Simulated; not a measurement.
`C[CH](C)[Zn][F]` + `O[SiH3]` → `[F][Zn][O][SiH3]` + `CCC`  (ligand exchange at a Zn–C bond)

Isolated molecules relaxed with PBE0-D4/def2-TZVP; ΔE leaves out vibrations. CCSD(T)/CBS adds triple-zeta CCSD(T) − MP2 to the extrapolated MP2 energy (def2 sets, frozen cores). Functionals use def2-TZVPP. Scalar relativity is left out up to krypton. Each species was taken in one conformer, which may not be the lowest.

`C[CH](C)[Zn][F]`:

Cartesian coordinates in Å:
```
C 1.192 0.601 0.399
C -0.203 -0.015 0.374
C -1.018 0.511 -0.803
Zn -0.145 -1.955 0.413
F -0.093 -3.713 0.450
H 1.773 0.290 1.271
H 1.770 0.338 -0.492
H 1.126 1.696 0.424
H -0.718 0.265 1.301
H -2.044 0.134 -0.804
H -0.568 0.242 -1.763
H -1.072 1.606 -0.771
```

`O[SiH3]`:

```xyz
6

O     0.808   -0.841   -0.532
Si   -0.095    0.335    0.186
H     0.350   -1.606   -0.881
H    -1.082    0.925   -0.759
H     0.865    1.374    0.624
H    -0.845   -0.188    1.362
```

`[F][Zn][O][SiH3]`:

Cartesian coordinates in Å:
```
F 2.943 -1.563 1.675
Zn 1.419 -0.996 1.068
O -0.149 -0.472 0.507
Si -0.874 0.521 -0.559
H -2.347 0.386 -0.414
H -0.496 1.943 -0.318
H -0.496 0.182 -1.960
```

`CCC`:

```xyz
11

C    -0.658   -0.916    0.615
C    -0.462    0.307   -0.264
C     1.000    0.689   -0.420
H    -0.260   -0.747    1.620
H    -0.140   -1.785    0.200
H    -1.715   -1.176    0.716
H    -0.899    0.122   -1.251
H    -1.017    1.153    0.158
H     1.122    1.570   -1.054
H     1.573   -0.127   -0.870
H     1.454    0.911    0.550
```

```
             level  ΔE (kcal/mol)
        r2SCAN0-D4          -18.0
            revPBE          -14.5
     HF/def2-TZVPP          -26.5
CCSD(T)/def2-TZVPP          -18.8
```

Question: What does CCSD(T)/CBS give? (Best estimate.)

Answer: Computed: -19.0 kcal/mol. The listed levels differ from it by 1.0, 4.5, -7.5, 0.2 kcal/mol.

Question: What do rigid-rotor, harmonic-oscillator terms from PBE0-D4/def2-TZVP frequencies (298.15 K, 1 bar) make of the CCSD(T)/CBS value? (An estimate is asked.)

Answer: The calculation gave: ΔZPE = +0.7 kcal/mol, ΔH = -18.3 kcal/mol, ΔS = 8 J/(mol·K), ΔG = -18.9 kcal/mol. Modes under 50 cm⁻¹ make the entropy rough.

Largest T1 diagnostic among the species: 0.017.

From PBE to PBE0 (25 % exact exchange), in def2-TZVPP and without D4, ΔE moves by −2.4 kcal/mol. At CCSD(T), def2-SVP lies −3.5 kcal/mol from the extrapolated value and def2-TZVPP +0.2 kcal/mol. Leaving LDA and LC-ωPBE aside and taking each functional with its dispersion term where it has one, the values, not all of them listed here, spread over 6.8 kcal/mol, from BHLYP-D4 to PBE-D4. LDA lies +1.8 kcal/mol from PBE without D4.

Wall-clock times of runs on species here (6 to 12 atoms): CCSD(T)/def2-SVP single point (2 runs), 0.4 to 2.2 s each on 2 threads; PBE0-D4/def2-TZVPP single point (4 runs), 1 to 6 s each on 2 to 8 threads; BHLYP-D4/def2-TZVPP single point (4 runs), 1 to 6 s each on 2 to 8 threads; r2SCAN0-D4/def2-TZVPP single point (4 runs), 1.9 to 8.5 s each on 2 to 8 threads; PBE0-D4/def2-TZVP relaxation (4 runs), 6 to 35 s each on 2 to 8 threads; PBE0-D4/def2-TZVP vibrational analysis (4 runs), 22 s to 2.6 min each on 2 to 8 threads. The processor was Arm Neoverse V1 (where recorded). Some hosts were shared, so the times are rough. The program was a development build.
